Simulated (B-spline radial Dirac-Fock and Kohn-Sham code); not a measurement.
## Binding energies of Cf³⁵⁺ at several levels of theory

System: the Cf³⁵⁺ ion, configuration [Kr] 4d10 4f14 5s2 5p1.

The density-functional columns are spherical, spin-unpolarised Dirac-Kohn-Sham results without Breit or QED terms: −ε is minus the orbital energy of the initial state and ΔSCF the difference of two total energies. The reference in the last column comes from Dirac-Fock energy differences between relaxed states, corrected for Breit and QED terms. All numbers are from a radial finite-basis atomic code, in eV; a selection of levels is shown. The Kohn-Sham columns are given as differences from the reference. For the 1s level of heavy atoms much of the gap between ΔSCF and the reference is the Breit and QED part, -921.3 eV here; for other levels the error of the functional can be larger.

```
level  LDA −ε − DF  LDA ΔSCF − DF  Dirac-Fock
    K        +48.5         +925.8    136106.6
   L1       -201.9          -16.5     27173.8
   L2       -114.5         +125.7     26265.1
   L3       -172.7           +9.7     21058.7
   M1       -139.0          -71.5      7892.5
   M2       -110.2          -37.7      7480.3
   M3       -113.8          -51.1      6246.3
   M4        -88.6          -15.4      5612.7
   M5        -92.6          -22.5      5374.3
   N1        -84.0          -47.5      2899.4
   N2        -70.7          -34.0      2707.9
   N3        -69.9          -36.3      2365.5
   N4        -54.3          -20.2      2066.3
   N5        -54.4          -21.1      2003.9
   N6        -35.0           +0.2      1612.2
   N7        -35.8           -0.9      1595.3
   O1         -9.6          +11.4      1377.8
 O2,3        -13.8           +5.5      1227.7
```

Values without a named source are computed, but for edge energies of neutral atoms, which are taken from tables.
